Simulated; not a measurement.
# A saddle search, step by step

CH₄F₂Si, closed shell, revPBE-D4/def2-SVP. Settings; a guess of the unstable mode was typed too, and convergence needs a confirmed negative curvature besides the force tolerance:

```yaml
hamiltonian: {xc: {name: revPBE}, dispersion: d4}
saddle:
  f_tol: 0.02
  max_steps: 40
```

Start:

Si1  (-0.426, 0.290, 0.482)
H2  (0.046, -1.272, 1.035)
C3  (0.418, 0.376, -0.970)
H4  (0.536, -1.067, 0.210)
F5  (-0.072, 0.948, 1.770)
F6  (-1.923, -0.188, 0.509)
H7  (-0.064, 0.098, -1.943)
H8  (1.342, 1.010, -0.978)
(Å)

| step | energy less the last (meV) | largest force component (eV/Å) |
| --- | --- | --- |
| 1 | 582.1 | 5.488 |
| 2 | 93.9 | 1.945 |
| 3 | 16.7 | 0.487 |
| 4 | 9.2 | 0.355 |
| 5 | 5.4 | 0.266 |
| 6 | 2.8 | 0.090 |
| 7 | 1.6 | 0.097 |
| 8 | 0.5 | 0.112 |
| 9 | 0.1 | 0.061 |
| 10 | 0.0 | 0.015 |
| 11 | 0.0 | 0.001 |

Step 5, positions (Å) and forces (eV/Å):

```csv
atom,x,y,z,Fx,Fy,Fz
Si1,-0.481,0.280,0.476,-0.188,0.104,0.266
H2,0.128,-1.356,1.046,0.006,0.006,0.010
C3,0.449,0.369,-0.984,0.115,-0.088,-0.126
H4,0.530,-1.035,0.175,0.047,-0.032,-0.068
F5,-0.069,1.023,1.864,-0.030,-0.055,-0.108
F6,-2.037,-0.184,0.519,0.059,0.022,0.006
H7,-0.030,0.121,-1.948,0.027,0.035,0.026
H8,1.367,0.978,-1.032,-0.035,0.007,-0.005
```

Step 7, positions (Å) and forces (eV/Å):

```
atom       x       y       z      Fx      Fy      Fz
 Si1  -0.491   0.290   0.478   0.067   0.051  -0.086
  H2   0.135  -1.365   1.043   0.025   0.032  -0.015
  C3   0.457   0.348  -0.987  -0.012  -0.024   0.097
  H4   0.539  -1.041   0.175  -0.002  -0.045  -0.041
  F5  -0.076   1.027   1.863   0.005   0.007  -0.005
  F6  -2.043  -0.176   0.530  -0.062  -0.017   0.005
  H7  -0.026   0.131  -1.956   0.010   0.004   0.040
  H8   1.361   0.981  -1.030  -0.032  -0.007   0.006
```

Step 9, positions (Å) and forces (eV/Å):

| atom | x | y | z | Fx | Fy | Fz |
| --- | --- | --- | --- | --- | --- | --- |
| Si1 | -0.496 | 0.296 | 0.478 | 0.028 | -0.014 | -0.042 |
| H2 | 0.146 | -1.363 | 1.037 | -0.005 | -0.002 | 0.000 |
| C3 | 0.462 | 0.336 | -0.982 | -0.036 | -0.014 | 0.061 |
| H4 | 0.540 | -1.050 | 0.163 | 0.016 | 0.006 | -0.022 |
| F5 | -0.079 | 1.034 | 1.861 | 0.000 | 0.017 | 0.012 |
| F6 | -2.049 | -0.173 | 0.534 | -0.004 | 0.007 | -0.003 |
| H7 | -0.025 | 0.134 | -1.952 | -0.004 | -0.003 | -0.009 |
| H8 | 1.357 | 0.981 | -1.023 | 0.006 | 0.003 | 0.002 |

Last step (11):

```csv
atom,x (Å),y (Å),z (Å)
Si1,-0.4966,0.2975,0.4767
H2,0.1477,-1.3663,1.0352
C3,0.4616,0.3352,-0.9811
H4,0.5428,-1.0525,0.1625
F5,-0.0802,1.0371,1.8600
F6,-2.0496,-0.1705,0.5345
H7,-0.0251,0.1338,-1.9508
H8,1.3557,0.9808,-1.0213
```

Hardware: 2 CPU threads of an AMD EPYC 9R45, shared host. Wall time about 29 s.
